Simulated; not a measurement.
Species: Pd33+. Configuration: [Ne] 3s1 3p1 4s1 (not the ground configuration).

All-electron calculation, Dirac Kohn-Sham, PBE, spin-unpolarised, spherical densities, point nucleus; open shells fill j = l - 1/2 first. Program: a radial shooting solver on a logarithmic mesh with Libxc functionals.

Energy parts (eV):
| part | energy |
|---|---|
| total | -112747.534 |
| kinetic | 118670.767 |
| electron-nucleus | -244537.134 |
| Hartree | 15397.843 |
| exchange-correlation | -2279.009 |

Orbitals (lengths in bohr, moments of r in powers of bohr; <r^-3> diverges for s and p1/2; r(max) is where P^2 peaks; r(90%) holds 90 % of the orbital's charge):
orbital  occ.  eigenvalue (eV)   r(max)  <r^-3>  r(90%)     <r^2>
1s1/2       2        -26064.69  0.02065       -  0.0571  0.001369
2s1/2       2        -5337.134   0.1160       -   0.209   0.02170
2p1/2       2        -5105.945  0.08968       -   0.188   0.01616
2p3/2       4        -4940.973  0.09375    3362   0.194   0.01739
3s1/2       1        -2102.539   0.3132       -   0.479    0.1240
3p1/2       1        -2022.735   0.2958       -   0.466    0.1143
3p3/2       0        -1981.529   0.3030   855.4   0.475    0.1193
4s1/2       1        -1111.995   0.6226       -   0.867    0.4272

The highest occupied level is 4s1/2 at -1112.0 eV. The configuration is held as typed, so some empty levels lie below it. The density falls to 0.001 e/bohr^3 at r = 1.26 bohr. Summed over all electrons, <r^2> = 0.8136 bohr^2, which gives a Langevin (diamagnetic) susceptibility term of -0.644 x 10^-6 cm^3/mol.

Time and hardware: the run behind this took 0.09 s of wall time on one thread (processor not recorded).
